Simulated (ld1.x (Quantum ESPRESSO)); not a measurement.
Logarithmic derivatives: neptunium, PAW

* Element: neptunium
* Generator: ld1.x (Quantum ESPRESSO) 7.5
* Type: PAW
* Functional: PBEsol
* Relativity: scalar-relativistic
* Frozen core: [Xe] 4f14 5d10
* Valence charge: 15
* Reference configuration: 5f4 6s2 6p6 6d1 7s2 7p0
* Partial waves: 6s (bound): rcut 2.15, rcutus 2.60 bohr; 7s (bound): rcut 2.15, rcutus 2.60 bohr; 6p (bound): rcut 2.50, rcutus 3.35 bohr; 7p (bound, empty): rcut 2.50, rcutus 3.35 bohr; 6d (bound): rcut 2.40, rcutus 2.70 bohr; 6d channel at 4.65 Ry: rcut 2.40, rcutus 2.70 bohr; 5f (bound): rcut 1.65, rcutus 1.75 bohr; 5f channel at 4.25 Ry: rcut 1.65, rcutus 1.75 bohr
* Local potential: all-electron potential smoothed inside 1.50 bohr (lloc = -2)
* Core correction: Bessel-smoothed model core, default radius (core density twice the valence density)
* Augmentation charge: BESSEL, radius 1.85 bohr

The phase is arctan(r·u′/u) with u = r·R(r), unwrapped; energies in Ry, scanned from -6 to 5 Ry. A pole is an energy at which the radial function vanishes at the test radius. The pseudo phase is shifted by a multiple of π to meet the all-electron one at the reference energy, and phase errors are pseudo minus all-electron; the curves can meet again beyond the range given. Levels narrower than the energy grid can be missing from the lists of poles.

Task: For each channel, where are the poles, and over which energies does the pseudopotential scatter like the atom?

Result:

```csv
channel,radius (bohr),reference energy (Ry),"poles, all-electron","poles, pseudo",unbroken range about the reference energy with phases within 0.05 rad,phase error 1 Ry above the reference energy (rad)
s,3.66,-0.32,"-3.66, 0.87","-3.66, 0.05, 0.88",-3.7 to 0.0,-3.140
p,3.66,-0.08,"-1.72, 2.07","-1.70, 1.31",-1.1 to 0.2,-0.154
d,3.66,-0.17,"0.28, 3.97","0.28, 3.97",below 1.7,-0.003
f,3.66,-0.32,"-0.28, 2.48","-0.28, 2.49",the whole range,+0.002
```

The ghost test of this file was not conclusive. Its overlap operator is not positive definite in a basis up to 400 Ry (lowest eigenvalue p -0.35), so the file is unfit for use: the generalised eigenproblem breaks down once the basis is large enough, and its test numbers describe a broken file.

Phases in the s channel:

```json
{"E (Ry)": "-6.00", "all-electron": "1.452", "pseudo": "1.452"}
{"E (Ry)": "-5.74", "all-electron": "1.449", "pseudo": "1.449"}
{"E (Ry)": "-5.48", "all-electron": "1.446", "pseudo": "1.446"}
{"E (Ry)": "-5.22", "all-electron": "1.442", "pseudo": "1.442"}
{"E (Ry)": "-4.96", "all-electron": "1.438", "pseudo": "1.438"}
{"E (Ry)": "-4.70", "all-electron": "1.434", "pseudo": "1.434"}
{"E (Ry)": "-4.44", "all-electron": "1.429", "pseudo": "1.429"}
{"E (Ry)": "-4.18", "all-electron": "1.422", "pseudo": "1.422"}
{"E (Ry)": "-3.92", "all-electron": "1.413", "pseudo": "1.413"}
{"E (Ry)": "-3.66", "all-electron": "-1.646", "pseudo": "-1.645"}
{"E (Ry)": "-3.40", "all-electron": "-1.729", "pseudo": "-1.729"}
{"E (Ry)": "-3.14", "all-electron": "-1.741", "pseudo": "-1.741"}
{"E (Ry)": "-2.88", "all-electron": "-1.752", "pseudo": "-1.752"}
{"E (Ry)": "-2.62", "all-electron": "-1.764", "pseudo": "-1.764"}
{"E (Ry)": "-2.36", "all-electron": "-1.779", "pseudo": "-1.779"}
{"E (Ry)": "-2.10", "all-electron": "-1.798", "pseudo": "-1.798"}
{"E (Ry)": "-1.84", "all-electron": "-1.822", "pseudo": "-1.822"}
{"E (Ry)": "-1.58", "all-electron": "-1.855", "pseudo": "-1.855"}
{"E (Ry)": "-1.32", "all-electron": "-1.904", "pseudo": "-1.904"}
{"E (Ry)": "-1.06", "all-electron": "-1.984", "pseudo": "-1.984"}
{"E (Ry)": "-0.80", "all-electron": "-2.142", "pseudo": "-2.142"}
{"E (Ry)": "-0.54", "all-electron": "-2.554", "pseudo": "-2.554"}
{"E (Ry)": "-0.28", "all-electron": "-3.607", "pseudo": "-3.607"}
{"E (Ry)": "-0.02", "all-electron": "-4.283", "pseudo": "-4.283"}
{"E (Ry)": "0.24", "all-electron": "-4.514", "pseudo": "-7.655"}
{"E (Ry)": "0.50", "all-electron": "-4.624", "pseudo": "-7.764"}
{"E (Ry)": "0.76", "all-electron": "-4.690", "pseudo": "-7.831"}
{"E (Ry)": "1.02", "all-electron": "-4.739", "pseudo": "-7.879"}
{"E (Ry)": "1.28", "all-electron": "-4.779", "pseudo": "-7.919"}
{"E (Ry)": "1.54", "all-electron": "-4.819", "pseudo": "-7.957"}
{"E (Ry)": "1.80", "all-electron": "-4.862", "pseudo": "-7.998"}
{"E (Ry)": "2.06", "all-electron": "-4.915", "pseudo": "-8.049"}
{"E (Ry)": "2.32", "all-electron": "-4.992", "pseudo": "-8.119"}
{"E (Ry)": "2.58", "all-electron": "-5.127", "pseudo": "-8.234"}
{"E (Ry)": "2.84", "all-electron": "-5.434", "pseudo": "-8.473"}
{"E (Ry)": "3.10", "all-electron": "-6.278", "pseudo": "-9.112"}
{"E (Ry)": "3.36", "all-electron": "-7.152", "pseudo": "-10.093"}
{"E (Ry)": "3.62", "all-electron": "-7.471", "pseudo": "-10.529"}
{"E (Ry)": "3.88", "all-electron": "-7.608", "pseudo": "-10.702"}
{"E (Ry)": "4.14", "all-electron": "-7.682", "pseudo": "-10.792"}
{"E (Ry)": "4.40", "all-electron": "-7.730", "pseudo": "-10.847"}
{"E (Ry)": "4.66", "all-electron": "-7.764", "pseudo": "-10.885"}
{"E (Ry)": "4.92", "all-electron": "-7.789", "pseudo": "-10.913"}
```

Time and hardware: the run behind this needed 3.5 s (wall time) on one thread (processor not recorded).
